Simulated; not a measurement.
Input (RI-MP2/def2-QZVPPD): A basis named .json is the Basis Set Exchange file of that set.

Input:
```yaml
crystal:
  periodic: [false, false, false]
  atoms:
    - {symbol: C, position_ang: [-0.00000000, -0.00000000, -0.69355328]}
    - {symbol: F, position_ang: [0.00000000, 0.00000000, 0.46236885]}
basis:
  gaussian:
    orbitals: def2-QZVPPD.json
    fitting: {mean_field: def2-universal-jkfit, correlation: def2-QZVPPD-RIFIT.json}
total_charge: 1
magnetization: {spin_polarized: false}
correlation: {method: mp2, electrons: outside_noble_gas}
```

Output:

```
WARN dft: RAYON_NUM_THREADS=1 ignored (pool sized by the plan → 1); use --threads N
Functional definition: HF
integrals: 0.03 GiB planned
152 factors; integrals over basis functions are off by at most 1.4e0 eV
314 factors; integrals over basis functions are off by at most 7.1e-1 eV
mean field: 0.16 GiB planned
mean field evaluation 1: about -3720.8535 eV, gradient 5.9e1 eV
mean field evaluation 2: about -3722.5340 eV, gradient 4.9e1 eV
mean field evaluation 4: about -3725.5954 eV, gradient 5.5e-1 eV
mean field evaluation 8: about -3725.5970 eV, gradient 5.7e-7 eV
mean field -3725.59697097 eV, -136.9131633829 hartree, gradient 5.7e-7 eV, S^2 0.000000; 0 other end points of the search recorded, 0 dependent functions left out
2 core orbitals not correlated
reference -3725.59697097 eV, -136.9131633829 hartree; 5, 5 occupied and 122, 122 virtual orbitals, 314 factors
second order -10.22898448 eV of doubles, -0.00000000 eV of singles
Total energy: -3735.82595546 eV, -137.2890716293 hartree
```
